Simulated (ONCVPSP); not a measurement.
## fermium (Fm) ONCV: all-electron and pseudo phase curves

ONCVPSP 4.0.1 input, shortened (lines: element, Z, core and valence counts, functional; n l f; lmax; l rc ep ncon nbas qcut; lloc lpopt rc5 dvloc0; l nproj debl; icmod fcfact rcfact), PBE, scalar-relativistic:

```
  Fm 100.00   14    2        4      upf
    1    0    2.00
    2    0    2.00
    2    1    6.00
    3    0    2.00
    3    1    6.00
    3    2   10.00
    4    0    2.00
    4    1    6.00
    4    2   10.00
    4    3   14.00
    5    0    2.00
    5    1    6.00
    5    2   10.00
    5    3   11.00
    6    0    2.00
    6    1    6.00
    2
    0    2.10    0.00    4    8    7.00
    1    1.90    0.00    4    6    7.50
    2    1.90    0.18    4    7    4.80
    2    5    1.90    0.00
    0    2    3.30
    1    1    1.00
    2    0    3.50
    3    4.00    1.15
```

In the s channel the program set the typed energies aside and used -3.291, 0.050 Ha. In the d channel the program set the typed energies aside and used 0.050 Ha.

The phase is arctan(r·R′/R) of the radial function R(r), unwrapped; energies in Ha, scanned from -5 to 5 Ha. A pole is an energy at which the radial function vanishes at the test radius. The pseudo phase is shifted by a multiple of π to meet the all-electron one at the reference energy, and phase errors are pseudo minus all-electron; the curves can meet again beyond the range given. Levels narrower than the energy grid can be missing from the lists of poles.

Problem. For each channel, where are the poles, and over which energies does the pseudopotential scatter like the atom?

Solution.

```tsv
channel	radius (bohr)	reference energy (Ha)	poles, all-electron	poles, pseudo	unbroken range about the reference energy with phases within 0.05 rad	phase error 1 Ha above the reference energy (rad)
s	2.13	-3.29	-3.10, 2.95	-3.10, 2.90	the whole range	-0.000
p	1.93	-1.95	-0.93	-0.96, 4.56	below 0.4	-0.006
d	1.93	0.05	1.41	1.35	-1.3 to 2.7	-0.004
```

Phases in the d channel:

```csv
E (Ha),all-electron,pseudo
-4.96,1.335,1.325
-4.48,1.310,1.302
-4.00,1.280,1.271
-3.52,1.238,1.228
-3.04,1.178,1.165
-2.56,1.080,1.062
-2.08,0.896,0.868
-1.60,0.476,0.429
-1.12,-0.376,-0.413
-0.64,-1.011,-1.018
-0.16,-1.280,-1.280
0.32,-1.414,-1.415
0.80,-1.497,-1.499
1.28,-1.556,-1.563
1.76,-1.606,-1.619
2.24,-1.654,-1.678
2.72,-1.706,-1.755
3.20,-1.774,-1.884
3.68,-1.878,-2.208
4.16,-2.084,-3.346
4.64,-2.649,-4.202
```

Time and hardware: the ONCVPSP run behind this took 4.6 s of wall time on one thread (processor not recorded).
